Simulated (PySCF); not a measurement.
# ²⁹Si chemical shifts

No solvent, single conformer, equivalent nuclei averaged, no relativistic terms. PBE0/pcSseg-1 with gauge-including orbitals; geometry: GFN2-xTB; PySCF 2.14.0 with density-fitted response routines.

Shieldings were converted by a linear fit to measured shifts: ²⁹Si (scatter 8.9 ppm rms, 25.8 ppm with the 6 outliers that the fit left out vs TMS, solution or neat liquid). A few per cent of atoms miss by over 2 rms, more outside the fitted compound classes.

Question: Give the ²⁹Si shifts of `C#CCC1=CS[SiH2]1`, `[H]/N=C\C(F)(F)[SiH2][SiH2][SiH3]`.

Answer: 
```json
{"compound": "C#CCC1=CS[SiH2]1", "environment": "silicon bonded to C, S, 2 H, in a 4-membered ring", "δ (ppm)": "-28.0"}
{"compound": "[H]/[N:1]=[CH:2]\\[C:3]([F:4])([F:5])[SiH2:6][SiH2:7][SiH3:8]", "environment": "Si6: silicon bonded to C, Si, 2 H", "δ (ppm)": "-56.2"}
{"compound": "[H]/[N:1]=[CH:2]\\[C:3]([F:4])([F:5])[SiH2:6][SiH2:7][SiH3:8]", "environment": "Si8: silicon bonded to Si, 3 H", "δ (ppm)": "-97.1"}
{"compound": "[H]/[N:1]=[CH:2]\\[C:3]([F:4])([F:5])[SiH2:6][SiH2:7][SiH3:8]", "environment": "Si7: silicon bonded to 2 Si, 2 H", "δ (ppm)": "-116.4"}
```

Question: Match the shifts -20.1, -49.2, -62.9 ppm to `C#CC#C[SiH2]SC`, `FC(F)(F)SCC([SiH3])[SiH3]`, `CC(=O)N[C@H]1CC[Si]1(N)N`.

Answer: -20.1: CC(=O)N[C@H]1CC[Si]1(N)N (silicon bonded to 2 C, 2 N, in a 4-membered ring); -49.2: C#CC#C[SiH2]SC (silicon bonded to C, S, 2 H); -62.9: FC(F)(F)SCC([SiH3])[SiH3] (silicon bonded to C, 3 H).

Time and hardware: 5 timed runs behind this (PBE0/pcSseg-1 NMR shielding; inputs of 13 to 23 atoms) needed 25 s to 1.8 min of wall time each (median 65 s), on one thread of various Arm Neoverse and Intel Xeon processors. The hosts were shared, so the times are rough.
